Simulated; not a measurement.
Geometry optimisation, DFT PBE-D3(BJ), scalar-relativistic, plane waves, PAW.

input.yaml

```yaml
crystal:
  lattice:
    - [7.67918, 0.0, 0.0]
    - [0.0, 15.358359, 0.0]
    - [0.0, 0.0, 17.2555]
  atoms:
    - { symbol: H, position: [0.409392, 0.0, 0.0579525] }
    - { symbol: H, position: [0.090608, 0.0, 0.0579525] }
    - { symbol: H, position: [0.909392, 0.0, 0.0579525] }
    - { symbol: H, position: [0.590608, 0.0, 0.0579525] }
    - { symbol: H, position: [0.409392, 0.25, 0.0579525] }
    - { symbol: H, position: [0.090608, 0.25, 0.0579525] }
    - { symbol: H, position: [0.909392, 0.25, 0.0579525] }
    - { symbol: H, position: [0.590608, 0.25, 0.0579525] }
    - { symbol: H, position: [0.409392, 0.5, 0.0579525] }
    - { symbol: H, position: [0.090608, 0.5, 0.0579525] }
    - { symbol: H, position: [0.909392, 0.5, 0.0579525] }
    - { symbol: H, position: [0.590608, 0.5, 0.0579525] }
    - { symbol: H, position: [0.409392, 0.75, 0.0579525] }
    - { symbol: H, position: [0.090608, 0.75, 0.0579525] }
    - { symbol: H, position: [0.909392, 0.75, 0.0579525] }
    - { symbol: H, position: [0.590608, 0.75, 0.0579525] }
    - { symbol: Si, position: [0.25, 0.0, 0.1081105] }
    - { symbol: Si, position: [0.75, 0.0, 0.1081105] }
    - { symbol: Si, position: [0.25, 0.25, 0.1081105] }
    - { symbol: Si, position: [0.75, 0.25, 0.1081105] }
    - { symbol: Si, position: [0.25, 0.5, 0.1081105] }
    - { symbol: Si, position: [0.75, 0.5, 0.1081105] }
    - { symbol: Si, position: [0.25, 0.75, 0.1081105] }
    - { symbol: Si, position: [0.75, 0.75, 0.1081105] }
    - { symbol: Si, position: [0.25, 0.125, 0.186781] }
    - { symbol: Si, position: [0.75, 0.125, 0.186781] }
    - { symbol: Si, position: [0.25, 0.375, 0.186781] }
    - { symbol: Si, position: [0.75, 0.375, 0.186781] }
    - { symbol: Si, position: [0.25, 0.625, 0.186781] }
    - { symbol: Si, position: [0.75, 0.625, 0.186781] }
    - { symbol: Si, position: [0.25, 0.875, 0.186781] }
    - { symbol: Si, position: [0.75, 0.875, 0.186781] }
    - { symbol: Si, position: [0.0, 0.125, 0.2654516] }
    - { symbol: Si, position: [0.5, 0.125, 0.2654516] }
    - { symbol: Si, position: [0.0, 0.375, 0.2654516] }
    - { symbol: Si, position: [0.5, 0.375, 0.2654516] }
    - { symbol: Si, position: [0.0, 0.625, 0.2654516] }
    - { symbol: Si, position: [0.5, 0.625, 0.2654516] }
    - { symbol: Si, position: [0.0, 0.875, 0.2654516] }
    - { symbol: Si, position: [0.5, 0.875, 0.2654516] }
    - { symbol: Si, position: [0.0, 0.0, 0.3441222] }
    - { symbol: Si, position: [0.5, 0.0, 0.3441222] }
    - { symbol: Si, position: [0.0, 0.25, 0.3441222] }
    - { symbol: Si, position: [0.5, 0.25, 0.3441222] }
    - { symbol: Si, position: [0.0, 0.5, 0.3441222] }
    - { symbol: Si, position: [0.5, 0.5, 0.3441222] }
    - { symbol: Si, position: [0.0, 0.75, 0.3441222] }
    - { symbol: Si, position: [0.5, 0.75, 0.3441222] }
    - { symbol: Si, position: [0.25, 0.0484534, 0.4204746] }
    - { symbol: Si, position: [0.75, 0.0484534, 0.4204746] }
    - { symbol: Si, position: [0.25, 0.2015466, 0.3996117] }
    - { symbol: Si, position: [0.75, 0.2015466, 0.3996117] }
    - { symbol: Si, position: [0.25, 0.5484534, 0.4204746] }
    - { symbol: Si, position: [0.75, 0.5484534, 0.4204746] }
    - { symbol: Si, position: [0.25, 0.7015466, 0.3996117] }
    - { symbol: Si, position: [0.75, 0.7015466, 0.3996117] }
    - { symbol: C, position: [0.5986743, 0.5989103, 0.4963925] }
    - { symbol: F, position: [0.4645055, 0.6081343, 0.5415954] }
    - { symbol: F, position: [0.7328431, 0.5896863, 0.5415954] }
basis:
  ecutwfc: 420.0
kpoints:
  mp_grid: { grid: [2, 1, 1] }
hamiltonian:
  xc: pbe
  dispersion: d3bj
  pseudopotentials: { kind: paw, paw: { folder: soft_1 } }
scf:
  occupations: { method: gaussian, width: 0.05 }
  lower_state_search: "off"
relax:
  f_tol: 0.03
  max_steps: 60
  adjacent_minimum: "off"
  constraints:
    - { sites: [0, 1, 2, 3, 4, 5, 6, 7, 8, 9, 10, 11, 12, 13, 14, 15, 16, 17, 18, 19, 20, 21, 22, 23] }
```

Launched with:

```bash
$ dft run input.yaml --threads 4 --pin off --max-ram 10240MiB --backend cpu --events-out ev --progress --plain --runs-dir out
```

**Question.** Where does it end, and by what steps?

**Answer.** The forces met the threshold. Limits of this set-up: coarse k mesh, thin slab, slab without dipole correction. After 11 steps the energy has fallen by 4.568 eV; F59 moved furthest, 1.31 Å. Joined: Si56–C57 (2.57 → 1.96 Å).

```csv
step,energy less start (eV),largest force component (eV/Å),accepted
0,0.0000,4.804,yes
1,-1.8959,2.392,yes
2,-3.0494,1.991,yes
3,-3.7434,1.231,yes
4,-4.1853,0.740,yes
5,-4.3788,0.564,yes
6,-4.4730,0.428,yes
7,-4.5295,0.251,yes
8,-4.5560,0.218,yes
9,-4.5629,0.176,yes
10,-4.5582,0.110,no
11,-4.5675,0.016,yes
```

```xyz
59
Lattice="7.6792 0.0000 0.0000 0.0000 15.3584 0.0000 0.0000 0.0000 17.2555" Properties=species:S:1:pos:R:3
H 3.144 0.000 1.000
H 0.696 0.000 1.000
H 6.983 0.000 1.000
H 4.535 0.000 1.000
H 3.144 3.840 1.000
H 0.696 3.840 1.000
H 6.983 3.840 1.000
H 4.535 3.840 1.000
H 3.144 7.679 1.000
H 0.696 7.679 1.000
H 6.983 7.679 1.000
H 4.535 7.679 1.000
H 3.144 11.519 1.000
H 0.696 11.519 1.000
H 6.983 11.519 1.000
H 4.535 11.519 1.000
Si 1.920 0.000 1.866
Si 5.759 0.000 1.866
Si 1.920 3.840 1.866
Si 5.759 3.840 1.866
Si 1.920 7.679 1.866
Si 5.759 7.679 1.866
Si 1.920 11.519 1.866
Si 5.759 11.519 1.866
Si 1.919 1.924 3.149
Si 5.759 1.924 3.147
Si 1.919 5.749 3.257
Si 5.759 5.761 3.278
Si 1.919 9.596 3.140
Si 5.759 9.603 3.158
Si 1.919 13.439 3.267
Si 5.759 13.433 3.280
Si -0.001 1.852 4.445
Si 3.840 1.852 4.446
Si 0.014 5.772 4.669
Si 3.825 5.772 4.669
Si 0.010 9.556 4.450
Si 3.829 9.556 4.449
Si 0.009 13.469 4.678
Si 3.829 13.469 4.677
Si -0.001 0.092 5.981
Si 3.839 0.091 5.981
Si 0.003 3.754 5.928
Si 3.835 3.755 5.928
Si 0.123 7.766 5.952
Si 3.714 7.766 5.952
Si 0.017 11.435 5.910
Si 3.823 11.435 5.909
Si 1.919 0.476 7.327
Si 5.759 0.483 7.328
Si 1.919 2.683 6.678
Si 5.759 2.693 6.676
Si 1.919 8.180 7.451
Si 5.758 8.308 6.939
Si 1.920 10.412 6.754
Si 5.759 10.671 6.927
C 5.755 9.514 8.507
F 4.642 9.522 9.306
F 6.857 9.521 9.319
```

Whether the end is a true minimum wasn't checked by a vibrational analysis.

Run time: 2.7 min on 4 threads of Arm Neoverse V1, with other jobs on the host, peak memory 3.4 GiB.
